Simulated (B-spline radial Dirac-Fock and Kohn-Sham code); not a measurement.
Es⁶⁸⁺: scattering cross sections and density moments

System: einsteinium as Es⁶⁸⁺ in the configuration [Ar] 3d10 4s2 4p1.

Input file task.json (cfg lists n, l and occupation; rrms is the nuclear radius in fm):

```json
{"items": [{
  "Z": 99,
  "q": 68,
  "cfg": [[1, 0, 2], [2, 0, 2], [2, 1, 6], [3, 0, 2], [3, 1, 6], [3, 2, 10], [4, 0, 2], [4, 1, 1]],
  "A": 252,
  "rrms": 5.8505,
  "do": ["scatter"],
  "s": [0.0, 0.07, 0.09, 0.1, 0.12, 0.15, 0.18, 0.22, 0.26, 0.31, 0.37, 0.45, 0.54, 0.65, 0.78, 0.94, 1.12, 1.35, 1.62, 1.95, 2.34, 2.82, 3.38],
  "pz": [0, 0.1, 0.13, 0.18, 0.25, 0.33, 0.45, 0.6, 0.81, 1.1, 1.5, 2.0, 2.7, 3.6, 4.9, 6.6, 8.9, 12.0, 16.0, 22.0, 30.0],
  "hv_scatter": [1000, 2000, 5000, 30000, 50000, 200000, 500000, 1000000]
}]}
```

Command: `python xray_run.py task.json out`

Method: Dirac-Fock densities. Computed with a radial atomic solver.

* Sum of ⟨r⟩: 3.469 bohr
* Sum of ⟨r²⟩: 0.5894 bohr²
* Sum of ⟨1/r⟩: 735.43 per bohr
* Langevin diamagnetic susceptibility: -0.467 × 10⁻⁶ cm³/mol
* Lamb shielding (α²/3)Σ⟨1/r⟩: 13050 ppm

Coherent scattering is the Thomson cross section weighted by f₀², without anomalous dispersion; incoherent scattering is Klein-Nishina weighted by S. The Lamb formula is the non-relativistic shielding expression. Electron correlation is left out. A dash stands where the photon energy is too low for the impulse approximation behind that column.

| hν (keV) | coherent (b) | incoherent (b) | incoherent per electron (b) |
| --- | --- | --- | --- |
| 1 | 638.7 | – | – |
| 2 | 637.0 | – | – |
| 5 | 625.1 | – | – |
| 30 | 355.8 | 4.053 | 0.131 |
| 50 | 206.5 | 6.334 | 0.204 |
| 200 | 25.83 | 9.801 | 0.316 |
| 500 | 5.150 | 8.208 | 0.265 |
| 1000 | 1.405 | 6.306 | 0.203 |

Incoherent scattering overtakes coherent scattering between 200 and 500 keV.
